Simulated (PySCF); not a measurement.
Cost against result

Saddle point of C2H8AlN, closed shell (C₂H₈AlN ([CH3][Al]([CH3])[NH2]) → CH₄AlN ([CH3][Al][NH]) + CH₄; bonds formed: C2–H4; bonds broken: Al1–C2, N3–H4), PBE0-D4/def2-TZVP structure:

Al1  (-0.172, -0.632, -0.262)
C2  (0.466, 0.732, 1.328)
N3  (-0.089, -1.890, 0.854)
H4  (0.286, -0.543, 1.442)
C5  (-0.447, 0.331, -1.928)
H6  (-0.388, 1.406, 1.209)
H7  (1.325, 1.123, 0.773)
H8  (0.742, 0.780, 2.385)
H9  (-0.214, -2.877, 0.998)
H10  (-1.209, 1.107, -1.820)
H11  (-0.773, -0.354, -2.714)
H12  (0.473, 0.817, -2.265)
(Å)

Barriers are electronic and count from the start structure reached by relaxing down the imaginary mode.

Computed with PySCF 2.14 with density fitting (its default auxiliary sets; JK sets also for MP2 and CCSD(T)) (basis: as named in each row); correlated methods freeze the cores. B3LYP uses VWN-RPA correlation. Extrapolation: Hartree–Fock as exp(−7.88 √X), correlation as X^−2.97.

Times are rough, for one single point on 4 threads of a shared host (Intel Xeon).

The estimate by CCSD(T) at an estimated basis limit (MP2 extrapolated from triple and quadruple zeta, plus CCSD(T) − MP2 in triple zeta) is 73.30 kcal/mol.

| method | basis | time (s) | barrier (kcal/mol) | method less estimate |
| --- | --- | --- | --- | --- |
| HF | STO-3G | 2 | 151.90 | 78.59 |
| B3LYP-D4 | 6-31G | 9 | 78.74 | 5.43 |
| PBE0-D4 | def2-SVP | 12 | 71.95 | -1.36 |
| MP2 | def2-QZVPP | 13 | 71.24 | -2.07 |
| PBE-D4 | def2-SVP | 14 | 65.12 | -8.19 |
| SPW92 | def2-TZVPP | 24 | 61.33 | -11.97 |
| B3LYP-D4 | def2-TZVPP | 30 | 72.60 | -0.71 |
| BHLYP-D4 | def2-TZVPP | 30 | 79.58 | 6.27 |
| PBE0-D4 | def2-TZVPP | 31 | 71.38 | -1.92 |
| PBE-D4 | def2-TZVPP | 37 | 65.21 | -8.09 |
| r2SCAN-D4 | def2-TZVPP | 65 | 69.34 | -3.96 |
| CCSD(T) | def2-SVP | 210 | 75.90 | 2.60 |
| wB97M-V | def2-TZVPP | 670 | 74.20 | 0.90 |
| CCSD(T) | def2-TZVPP | 1200 | 74.09 | 0.79 |

All methods are single points on the PBE0-D4 structures.

The T1 diagnostic stays at or below 0.020.

Labels in which every atom is bracketed show which atoms are joined, not bond orders.
